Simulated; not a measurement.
Reaction (formal hydrolysis of a V–N bond): `[CH3][V]([NH2])(=[O])[OH]` + H₂O → `[CH3][V](=[O])([OH])[OH]` + NH₃

Program: an electronic-structure code. Geometries: PBE0-D4/def2-TZVP. ΔE: electronic, gas phase. CBS: MP2 limit from def2 TZ/QZ plus the TZ coupled-cluster correction, frozen cores. This one scheme is used for every species. Functionals use def2-TZVPP. For V outer-core shells are correlated without core-valence functions, which leaves a few kJ/mol of doubt a bond. Scalar relativity is left out up to krypton. Each species was taken in one conformer, which may not be the lowest.

| level | ΔE (kJ/mol) |
| --- | --- |
| ωB97M-V | -13.8 |
| CCSD(T)/def2-SVP | -11.3 |

(1) What does CCSD(T)/CBS give? (An estimate is asked.)

Largest T1 diagnostic among the species: 0.032, so the coupled-cluster value is less sure than usual.

Answers

(1) The calculation gave: -6.8 kJ/mol. The listed levels differ from it by -7.0, -4.5 kJ/mol.

Leaving LDA and LC-ωPBE aside and taking each functional with its dispersion term where it has one, the values, not all of them listed here, spread over 10.8 kJ/mol, from B97M-V to PBE-QIDH. LDA lies +5.5 kJ/mol from PBE without D4. In def2-TZVPP, CCSD(T) changes the Hartree–Fock value by +11.1 kJ/mol (the triples alone add +2.8 kJ/mol) and MP2 changes it by +15.2 kJ/mol.

CCSD(T)/CBS has its own doubt, a few kJ/mol and more with outer-core shells, so smaller differences from it don't rank the levels.

Wall-clock times of runs on species here (3 to 11 atoms): PBE0-D4/def2-TZVPP single point (4 runs), 0.2 to 4.9 s each; B97M-V/def2-TZVPP single point (4 runs), 0.55 to 16 s each; PBE0-D4/def2-TZVP relaxation (4 runs), 0.8 to 36 s each; CCSD(T)/def2-TZVPP single point (4 runs), 0.3 s to 8.1 min each. They ran on 2 to 4 threads of various AMD EPYC and Arm Neoverse processors (where recorded). Some hosts were shared with other jobs. The program was a development build.
